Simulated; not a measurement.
All-electron atom: Bk VI in [Rn] 5f6 (the NIST ground configuration).

Method: Dirac Kohn-Sham, PBE, spin-unpolarised, spherical densities, point nucleus; open shells are shared between the two j in proportion to 2j + 1; computed with a radial shooting solver on a logarithmic mesh with Libxc functionals.

Energy parts (hartree):
| part | energy |
|---|---|
| total | -32224.0539 |
| kinetic | 40871.7956 |
| electron-nucleus | -84270.8160 |
| Hartree | 11701.7885 |
| exchange-correlation | -526.8219 |

Orbitals (lengths in bohr, moments of r in powers of bohr; r(max) is where P^2 peaks):
| orbital | occ. | eigenvalue (hartree) | r(max) | <r> | <r^4> |
|---|---|---|---|---|---|
| 1s1/2 | 2 | -4853.656 | 0.007332 | 0.01257 | 1.462e-07 |
| 2s1/2 | 2 | -927.0118 | 0.04463 | 0.05193 | 0.00001930 |
| 2p1/2 | 2 | -895.0117 | 0.03137 | 0.04175 | 0.00001088 |
| 2p3/2 | 4 | -711.1788 | 0.04098 | 0.05271 | 0.00002260 |
| 3s1/2 | 2 | -239.7002 | 0.1264 | 0.1356 | 0.0006860 |
| 3p1/2 | 2 | -225.2386 | 0.1167 | 0.1270 | 0.0005770 |
| 3p3/2 | 4 | -182.2852 | 0.1356 | 0.1467 | 0.0009812 |
| 3d3/2 | 4 | -160.0459 | 0.1039 | 0.1261 | 0.0006122 |
| 3d5/2 | 6 | -151.6200 | 0.1088 | 0.1317 | 0.0007099 |
| 4s1/2 | 2 | -64.69369 | 0.2806 | 0.2933 | 0.01355 |
| 4p1/2 | 2 | -58.09348 | 0.2762 | 0.2909 | 0.01363 |
| 4p3/2 | 4 | -46.59447 | 0.3123 | 0.3287 | 0.02190 |
| 4d3/2 | 4 | -36.29640 | 0.2992 | 0.3234 | 0.02226 |
| 4d5/2 | 6 | -34.22565 | 0.3094 | 0.3344 | 0.02527 |
| 4f5/2 | 6 | -20.66580 | 0.2598 | 0.3189 | 0.02456 |
| 4f7/2 | 8 | -20.10218 | 0.2642 | 0.3242 | 0.02609 |
| 5s1/2 | 2 | -16.51585 | 0.5747 | 0.6006 | 0.2271 |
| 5p1/2 | 2 | -13.85329 | 0.5883 | 0.6207 | 0.2657 |
| 5p3/2 | 4 | -10.94653 | 0.6609 | 0.6997 | 0.4285 |
| 5d3/2 | 4 | -7.06927 | 0.7033 | 0.7678 | 0.6658 |
| 5d5/2 | 6 | -6.63167 | 0.7260 | 0.7943 | 0.7634 |
| 6s1/2 | 2 | -4.15500 | 1.191 | 1.278 | 4.639 |
| 6p1/2 | 2 | -3.31798 | 1.281 | 1.395 | 6.727 |
| 6p3/2 | 4 | -2.76789 | 1.457 | 1.588 | 11.23 |
| 5f5/2 | 2.57143 | -2.39573 | 0.8653 | 1.064 | 3.168 |
| 5f7/2 | 3.42857 | -2.32967 | 0.8808 | 1.086 | 3.443 |
| 6d3/2 | 0 | -1.75159 | 1.781 | 1.998 | 29.28 |
| 6d5/2 | 0 | -1.69287 | 1.843 | 2.063 | 33.10 |
| 7s1/2 | 0 | -1.57498 | 2.541 | 2.657 | 82.43 |

The highest occupied level is 5f7/2 at -63.394 eV. The density falls to 0.001 e/bohr^3 at r = 3.14 bohr. Summed over all electrons, <r^2> = 42.48 bohr^2, which gives a Langevin (diamagnetic) susceptibility term of -33.6 x 10^-6 cm^3/mol.

Run time: the calculation behind this took 0.21 s (wall time) on one thread (processor not recorded).
